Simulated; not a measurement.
A set of 12 reactions (isomerisation), with CCSD(T)/CBS values in kJ/mol:

```csv
reaction,ΔE
`N[SiH]([SiH3])Cl` → `[SiH3]N[SiH2]Cl`,-56.2
`C1[SiH2]O[SiH2]1` → `O[SiH]1C[SiH2]1`,216.1
`CN[SiH](F)OC` → `CO[Si](C)(N)F`,-92.4
`FCCOCF` → `CCC(O)(F)F`,-125.8
`C1O[SiH2][AsH]1` → `C1O[AsH][SiH2]1`,106.0
`[CH3][SbH][C](C)=O` → `C[CH]1C[O][SbH]1`,15.3
`CC[Si](F)(F)Cl` → `FC(F)(Cl)C[SiH3]`,580.0
`COC(O)S` → `CSC(O)O`,-48.1
`[SiH3][CH]1[NH][AlH]1` → `C[N]1[AlH][SiH2]1`,-100.6
`F[Si@H](Cl)[Si@@H](F)Cl` → `F[Si](F)(Cl)[SiH2]Cl`,-18.6
`C=C(C)OC` → `C=COCC`,7.9
`C1CSC[SiH2]1` → `C=C[SiH](C)S`,-45.4
```

Gas-phase electronic energies from the program, PBE0-D4/def2-TZVP geometries. CCSD(T)/CBS is the MP2 limit (def2-TZVPP, def2-QZVPP) plus CCSD(T) − MP2 in def2-TZVPP, frozen cores. Functionals use def2-TZVPP. B3LYP here is the variant with VWN-RPA as its local correlation; programs differ in this. Elements past krypton have def2 core potentials. For As, Sb outer-core shells are correlated without core-valence functions, which leaves a few kJ/mol of doubt a bond. Scalar relativity is left out up to krypton. One conformer a species, not always the lowest. Close contacts that the SMILES don't draw, and that count in the energies: H···Si 1.63 Å in `O[SiH]1C[SiH2]1`.

Task: Give the mean, mean absolute and largest difference (level minus CCSD(T)/CBS, kJ/mol) for: r2SCAN-D4, PBE0-D4, B3LYP-D4, ωB97X-V, B2PLYP, PBE, r2SCAN, B3LYP, HF/def2-TZVPP, MP2/def2-TZVPP, CCSD(T)/def2-TZVPP, SCS-MP2/def2-QZVPP, MP2/CBS(def2), CCSD/CBS(def2). (Estimate.)

Result: the program gave:
```json
{"level": "r2SCAN-D4", "mean": "-1.5", "mean absolute": "6.3", "largest": "-19.0"}
{"level": "PBE0-D4", "mean": "-1.9", "mean absolute": "8.3", "largest": "-27.4"}
{"level": "B3LYP-D4", "mean": "0.0", "mean absolute": "7.7", "largest": "20.5"}
{"level": "ωB97X-V", "mean": "0.0", "mean absolute": "5.9", "largest": "-28.0"}
{"level": "B2PLYP", "mean": "0.7", "mean absolute": "4.6", "largest": "15.8"}
{"level": "PBE", "mean": "-3.7", "mean absolute": "13.7", "largest": "-46.3"}
{"level": "r2SCAN", "mean": "-1.5", "mean absolute": "6.2", "largest": "-19.2"}
{"level": "B3LYP", "mean": "0.2", "mean absolute": "9.2", "largest": "24.6"}
{"level": "HF/def2-TZVPP", "mean": "4.5", "mean absolute": "12.4", "largest": "37.2"}
{"level": "MP2/def2-TZVPP", "mean": "1.4", "mean absolute": "4.3", "largest": "10.1"}
{"level": "CCSD(T)/def2-TZVPP", "mean": "-0.8", "mean absolute": "3.0", "largest": "-12.0"}
{"level": "SCS-MP2/def2-QZVPP", "mean": "2.5", "mean absolute": "4.6", "largest": "17.3"}
{"level": "MP2/CBS(def2)", "mean": "2.2", "mean absolute": "6.9", "largest": "22.1"}
{"level": "CCSD/CBS(def2)", "mean": "1.0", "mean absolute": "2.0", "largest": "6.6"}
```

The largest T1 diagnostic in the set is 0.015, for `[CH3][SbH][C](C)=O` (customary mark 0.02).

CCSD(T)/CBS is a level of theory with its own doubt, and the functionals carry their triple-zeta basis error, so these figures describe this set and don't rank the functionals.

Wall times of runs on species here (8 to 14 atoms): PBE0-D4/def2-TZVPP single point (24 runs), 1.5 to 7 s each on 2 to 4 threads, plus one NVIDIA H100 GPU for 2 of the runs; B3LYP-D4/def2-TZVPP single point (24 runs), 2.2 to 12 s each on 2 to 4 threads, plus one NVIDIA H100 GPU for 2 of the runs; wB97X-V/def2-TZVPP single point (24 runs), 2.6 to 17 s each on 2 to 4 threads, plus one NVIDIA H100 GPU for 2 of the runs; MP2/def2-QZVPP single point (24 runs), 3.7 to 59 s each on 2 to 4 threads, plus one NVIDIA H100 GPU for 2 of the runs; PBE0-D4/def2-TZVP vibrational analysis (13 runs), 1.7 to 6.3 min each on 2 to 4 threads; CCSD(T)/def2-TZVPP single point (24 runs), 4.6 s to 7.9 min each on 2 to 4 threads, plus one NVIDIA H100 GPU for 2 of the runs. They ran on various AMD EPYC, Arm Neoverse and Intel Xeon processors (where recorded). Some hosts and some GPUs were shared with other jobs. The program was a development build.
